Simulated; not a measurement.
`C=N[SiH](N)Cl` and `C=N[SiH](N)O` differ in one atom or group.

PBE0-D4/def2-TZVP geometries, multiplicity 1. Each molecule was computed in one conformer, which needn't be the lowest.

```
                                          property  `C=N[SiH](N)Cl`
                 LUMO energy (PBE/def2-TZVPP) / eV            -2.18
                LUMO energy (PBE0/def2-TZVPP) / eV            -1.07
             HOMO–LUMO gap (B3LYP/def2-TZVPP) / eV             5.76
               HOMO energy (B3LYP/def2-TZVPP) / eV            -7.08
           HOMO–LUMO gap (ωB97M-V/def2-TZVPP) / eV            10.77
size of the dipole moment (ωB97M-V/def2-TZVPP) / D             1.69
```

Task: What does the change do to each property? (Estimate.)

Result: the program gave:
```tsv
property	`C=N[SiH](N)O`	shift
LUMO energy (PBE/def2-TZVPP) / eV	-1.85	0.33
LUMO energy (PBE0/def2-TZVPP) / eV	-0.74	0.33
HOMO–LUMO gap (B3LYP/def2-TZVPP) / eV	5.77	0.01
HOMO energy (B3LYP/def2-TZVPP) / eV	-6.76	0.32
HOMO–LUMO gap (ωB97M-V/def2-TZVPP) / eV	10.80	0.03
size of the dipole moment (ωB97M-V/def2-TZVPP) / D	1.55	-0.14
```

Dipoles are sizes alone; their direction can turn.

B3LYP here is the variant with VWN-RPA as its local correlation; programs differ in this.

Positive LUMOs are unbound, so they and the gaps depend on the basis.

Wall times of runs on species here (10 to 11 atoms): PBE0-D4/def2-TZVPP single point (2 runs), 2.7 to 2.9 s each; B97M-V/def2-TZVPP single point, 8 s; PBE0-D4/def2-TZVP relaxation (2 runs), 38 to 68 s each; PBE0-D4/def2-TZVP vibrational analysis, 2.2 min. They ran on 4 threads of Arm Neoverse V2 or Intel Xeon Platinum 8259CL. The hosts were shared, so the times are rough. The program was a development build.
